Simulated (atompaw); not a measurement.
## Scattering properties, PAW (atompaw) potential for Ti (Z = 22)

* Element: Ti (Z = 22)
* Generator: atompaw 4.2.0.5
* Type: PAW
* Functional: LDA (PW92)
* Relativity: scalar-relativistic
* Frozen core: [Ne]
* Valence charge: 12
* Reference configuration: 3s2 3p6 3d2 4s1.75 4p0.25
* Partial waves: 3s (bound): rc 1.15 bohr; 4s (bound): rc 1.80 bohr; 3p (bound): rc 1.75 bohr; 4p (bound): rc 2.65 bohr; 3d (bound): rc 2.65 bohr; 3d channel at 1.3 Ry: rc 2.65 bohr
* Local potential: bessel scheme, radius 1.95 bohr
* Core correction: smooth core density matched at 2.50 bohr
* Augmentation charge: sinc compensation charge, radius 1.95 bohr; PAW radius 2.65 bohr; waves and projectors: custom rrkj gramschmidtortho

The phase is arctan(r·u′/u) with u = r·R(r), unwrapped; energies in Ry, scanned from -7 to 5 Ry. A pole is an energy at which the radial function vanishes at the test radius. The pseudo phase is shifted by a multiple of π to meet the all-electron one at the reference energy, and phase errors are pseudo minus all-electron; the curves can meet again beyond the range given. Levels narrower than the energy grid can be missing from the lists of poles.

**Question.** For each channel, where are the poles, and over which energies does the pseudopotential scatter like the atom?

**Answer.**

```tsv
channel	radius (bohr)	reference energy (Ry)	poles, all-electron	poles, pseudo	unbroken range about the reference energy with phases within 0.05 rad	phase error 1 Ry above the reference energy (rad)
s	2.65	-0.35	-4.57, 2.15	-4.57, 2.16	the whole range	+0.000
p	2.65	-0.13	-2.82, 3.04	-2.82, 2.96	the whole range	-0.008
d	2.65	-0.35	-0.09, 4.38	-0.08	below 1.8	+0.005
```

Phases in the d channel:

```json
{"E (Ry)": "-7.00", "all-electron": "1.428", "pseudo": "1.435"}
{"E (Ry)": "-6.76", "all-electron": "1.426", "pseudo": "1.433"}
{"E (Ry)": "-6.52", "all-electron": "1.423", "pseudo": "1.430"}
{"E (Ry)": "-6.28", "all-electron": "1.420", "pseudo": "1.428"}
{"E (Ry)": "-6.04", "all-electron": "1.417", "pseudo": "1.425"}
{"E (Ry)": "-5.80", "all-electron": "1.414", "pseudo": "1.422"}
{"E (Ry)": "-5.56", "all-electron": "1.411", "pseudo": "1.419"}
{"E (Ry)": "-5.32", "all-electron": "1.407", "pseudo": "1.415"}
{"E (Ry)": "-5.08", "all-electron": "1.403", "pseudo": "1.412"}
{"E (Ry)": "-4.84", "all-electron": "1.399", "pseudo": "1.408"}
{"E (Ry)": "-4.60", "all-electron": "1.394", "pseudo": "1.403"}
{"E (Ry)": "-4.36", "all-electron": "1.390", "pseudo": "1.399"}
{"E (Ry)": "-4.12", "all-electron": "1.384", "pseudo": "1.394"}
{"E (Ry)": "-3.88", "all-electron": "1.379", "pseudo": "1.388"}
{"E (Ry)": "-3.64", "all-electron": "1.372", "pseudo": "1.382"}
{"E (Ry)": "-3.40", "all-electron": "1.365", "pseudo": "1.375"}
{"E (Ry)": "-3.16", "all-electron": "1.357", "pseudo": "1.367"}
{"E (Ry)": "-2.92", "all-electron": "1.348", "pseudo": "1.359"}
{"E (Ry)": "-2.68", "all-electron": "1.337", "pseudo": "1.348"}
{"E (Ry)": "-2.44", "all-electron": "1.325", "pseudo": "1.337"}
{"E (Ry)": "-2.20", "all-electron": "1.311", "pseudo": "1.322"}
{"E (Ry)": "-1.96", "all-electron": "1.293", "pseudo": "1.305"}
{"E (Ry)": "-1.72", "all-electron": "1.271", "pseudo": "1.283"}
{"E (Ry)": "-1.48", "all-electron": "1.241", "pseudo": "1.254"}
{"E (Ry)": "-1.24", "all-electron": "1.198", "pseudo": "1.211"}
{"E (Ry)": "-1.00", "all-electron": "1.125", "pseudo": "1.139"}
{"E (Ry)": "-0.76", "all-electron": "0.966", "pseudo": "0.981"}
{"E (Ry)": "-0.52", "all-electron": "0.307", "pseudo": "0.323"}
{"E (Ry)": "-0.28", "all-electron": "-1.254", "pseudo": "-1.252"}
{"E (Ry)": "-0.04", "all-electron": "-1.611", "pseudo": "-1.606"}
{"E (Ry)": "0.20", "all-electron": "-1.743", "pseudo": "-1.737"}
{"E (Ry)": "0.44", "all-electron": "-1.832", "pseudo": "-1.826"}
{"E (Ry)": "0.68", "all-electron": "-1.915", "pseudo": "-1.911"}
{"E (Ry)": "0.92", "all-electron": "-2.015", "pseudo": "-2.013"}
{"E (Ry)": "1.16", "all-electron": "-2.157", "pseudo": "-2.156"}
{"E (Ry)": "1.40", "all-electron": "-2.386", "pseudo": "-2.386"}
{"E (Ry)": "1.64", "all-electron": "-2.793", "pseudo": "-2.778"}
{"E (Ry)": "1.88", "all-electron": "-3.390", "pseudo": "-3.337"}
{"E (Ry)": "2.12", "all-electron": "-3.895", "pseudo": "-3.821"}
{"E (Ry)": "2.36", "all-electron": "-4.186", "pseudo": "-4.114"}
{"E (Ry)": "2.60", "all-electron": "-4.352", "pseudo": "-4.283"}
{"E (Ry)": "2.84", "all-electron": "-4.455", "pseudo": "-4.389"}
{"E (Ry)": "3.08", "all-electron": "-4.526", "pseudo": "-4.461"}
{"E (Ry)": "3.32", "all-electron": "-4.578", "pseudo": "-4.512"}
{"E (Ry)": "3.56", "all-electron": "-4.618", "pseudo": "-4.551"}
{"E (Ry)": "3.80", "all-electron": "-4.650", "pseudo": "-4.581"}
{"E (Ry)": "4.04", "all-electron": "-4.678", "pseudo": "-4.606"}
{"E (Ry)": "4.28", "all-electron": "-4.702", "pseudo": "-4.626"}
{"E (Ry)": "4.52", "all-electron": "-4.725", "pseudo": "-4.643"}
{"E (Ry)": "4.76", "all-electron": "-4.746", "pseudo": "-4.658"}
{"E (Ry)": "5.00", "all-electron": "-4.766", "pseudo": "-4.671"}
```

Timing: the atompaw run behind this needed 13 s (wall time) on one thread (processor not recorded).
